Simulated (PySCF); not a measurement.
Isomers of C3H14N2Si3, one GFN2-xTB conformer each. Single-point energies are computed at PBE0/pcSseg-1 (PySCF, gas phase, no added dispersion term), electronic only.

```json
{"SMILES": "C=C[Si@@H](N)C[SiH2]N[SiH3]", "GFN2-xTB relative energy (kJ/mol)": "116.3"}
{"SMILES": "C=N[SiH2]N(C)[SiH2]C[SiH3]", "GFN2-xTB relative energy (kJ/mol)": "84.0"}
{"SMILES": "C=C[Si@@H]([SiH2]N)N(C)[SiH3]", "GFN2-xTB relative energy (kJ/mol)": "126.0"}
{"SMILES": "C=N[SiH2]N([SiH3])[SiH2]CC", "GFN2-xTB relative energy (kJ/mol)": "0.0"}
```

Conformers: `[CH2:1]=[CH:2][Si@@H:3]([NH2:4])[CH2:5][SiH2:6][NH:7][SiH3:8]` with C1–C2–Si3–N4 80°, C2–Si3–N4–H -59° and 78°, C2–Si3–C5–Si6 64°, Si3–C5–Si6–N7 -177°, C5–Si6–N7–Si8 178°; `[CH2:1]=[N:2][SiH2:3][N:4]([CH3:5])[SiH2:6][CH2:7][SiH3:8]` with C1–N2–Si3–N4 136°, N2–Si3–N4–C5 -24°, Si3–N4–Si6–C7 103°, N4–Si6–C7–Si8 -52°; `[CH2:1]=[CH:2][Si@@H:3]([SiH2:4][NH2:5])[N:6]([CH3:7])[SiH3:8]` with C1–C2–Si3–Si4 15°, C2–Si3–Si4–N5 -79°, Si3–Si4–N5–H 67° and -69°, C2–Si3–N6–C7 78°; `[CH2:1]=[N:2][SiH2:3][N:4]([SiH3:5])[SiH2:6][CH2:7][CH3:8]` with C1–N2–Si3–N4 109°, N2–Si3–N4–Si5 106°, Si3–N4–Si6–C7 -169°, N4–Si6–C7–C8 180°.

Problem. What does PBE0/pcSseg-1 give for the same structures?

Solution. 
| SMILES | PBE0/pcSseg-1 E (Eh) | PBE0/pcSseg-1 (kJ/mol) | GFN2-xTB (kJ/mol) | point group |
| --- | --- | --- | --- | --- |
| C=C[Si@@H](N)C[SiH2]N[SiH3] | -1100.07517 | 0.0 | 116.3 | C1 |
| C=N[SiH2]N([SiH3])[SiH2]CC | -1100.06799 | 18.9 | 0.0 | C1 |
| C=N[SiH2]N(C)[SiH2]C[SiH3] | -1100.04196 | 87.2 | 84.0 | C1 |
| C=C[Si@@H]([SiH2]N)N(C)[SiH3] | -1100.03937 | 94.0 | 126.0 | C1 |

GFN2-xTB puts C=N[SiH2]N([SiH3])[SiH2]CC lowest instead; measured from each level's own lowest isomer, the values differ by up to 116.3 kJ/mol (C=C[Si@@H](N)C[SiH2]N[SiH3]: 116.3 against 0.0). As drawn, the highest has an Si–Si bond, which the lowest lacks. Neighbours about 10 kJ/mol apart or less (C=N[SiH2]N(C)[SiH2]C[SiH3] and C=C[Si@@H]([SiH2]N)N(C)[SiH3]) can change places with a better method, another conformer or zero-point energy.

Problem. Which frontier levels, dipoles and rotational constants go with these structures?

Solution. 
```csv
SMILES,"HOMO (eV, PBE0/pcSseg-1)",LUMO (eV),dipole (D),"A, B, C (MHz)"
C=C[Si@@H](N)C[SiH2]N[SiH3],-7.12,-0.43,2.09,"2591, 413.6, 370.9"
C=N[SiH2]N([SiH3])[SiH2]CC,-6.95,-0.94,1.28,"1533, 745.7, 550.5"
C=N[SiH2]N(C)[SiH2]C[SiH3],-6.71,-0.90,1.43,"1847, 633.7, 559.0"
C=C[Si@@H]([SiH2]N)N(C)[SiH3],-6.55,-0.58,1.58,"1427, 754.5, 618.8"
```

Run times: 4 timed runs behind this (PBE0/pcSseg-1 NMR shielding; inputs of 22 atoms) needed 55 s to 1.9 min of wall time each, on one thread of Arm Neoverse N1 or Arm Neoverse V1. The hosts were shared with other jobs, which can slow a run.
